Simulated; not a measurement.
Reactions of `O[SiH2]OC[SiH3]`.

Program: an electronic-structure code. Geometries: PBE0-D4/def2-TZVP. ΔE: electronic, gas phase. CCSD(T)/CBS is the MP2 limit (def2-TZVPP, def2-QZVPP) plus CCSD(T) − MP2 in def2-TZVPP, frozen cores. This one scheme is used for every species. Functionals use def2-TZVPP. For As, Ge outer-core shells are correlated without core-valence functions, which leaves a few kJ/mol of doubt a bond. Scalar relativity is left out up to krypton. Each species was taken in one conformer, which may not be the lowest.

| reaction | CCSD(T)/CBS(def2) (kJ/mol) |
| --- | --- |
| `O[SiH2]OC[SiH3]` + `C#CB(F)F` → `O[SiH2]B(F)F` + `C#COC[SiH3]` | 264 |
| `O[SiH2]OC[SiH3]` + H₂O → `OCO[SiH2]O` + SiH₄ | 23 |
| `O[SiH2]OC[SiH3]` + `CO[SiH](C)S` → `CO[SiH](C)[SiH3]` + `O[SiH2]OCS` | 91 |
| `O[SiH2]OC[SiH3]` + `OBNCO` → `OBN[SiH2]O` + `OCOC[SiH3]` | 39 |
| `O[SiH2]OC[SiH3]` + `OBF` → `FBOC[SiH3]` + `O[SiH2]O` | ? |
| `O[SiH2]OC[SiH3]` + `N[SiH2][O][GeH3]` → `O[SiH2][O][GeH3]` + `N[SiH2]OC[SiH3]` | -8 |
| `O[SiH2]OC[SiH3]` + `OC[AsH2]` → `O[SiH2][AsH2]` + `OCOC[SiH3]` | ? |
| `O[SiH2]OC[SiH3]` + `[CH3][AlH][OH]` → `[CH3][AlH][O]C[SiH3]` + `O[SiH2]O` | -3 |
| `O[SiH2]OC[SiH3]` + `O=CSB[SiH3]` → `O=CS[SiH2]O` + `[SiH3]BOC[SiH3]` | -20 |
| `O[SiH2]OC[SiH3]` + `C#C[BH][ZnH]` → `O[SiH2][BH][ZnH]` + `C#COC[SiH3]` | ? |

Task: Fill in the missing values. (Estimate.)

Result: Computed: `O[SiH2]OC[SiH3]` + `OBF` → `FBOC[SiH3]` + `O[SiH2]O`: -9.5 kJ/mol; `O[SiH2]OC[SiH3]` + `OC[AsH2]` → `O[SiH2][AsH2]` + `OCOC[SiH3]`: +76.1 kJ/mol; `O[SiH2]OC[SiH3]` + `C#C[BH][ZnH]` → `O[SiH2][BH][ZnH]` + `C#COC[SiH3]`: +265.5 kJ/mol.

Largest T1 diagnostic: 0.017, for `O=CSB[SiH3]`.

Wall times of runs on species here (3 to 15 atoms): PBE0-D4/def2-TZVPP single point (28 runs), 0.2 to 8 s each on 2 to 4 threads, plus one NVIDIA H100 GPU for 2 of the runs; PBE0-D4/def2-TZVP vibrational analysis (13 runs), 0.8 s to 2.4 min each on 2 to 4 threads. They ran on various AMD EPYC, Arm Neoverse and Intel Xeon processors (where recorded). Some hosts and some GPUs were shared with other jobs. The program was a development build.
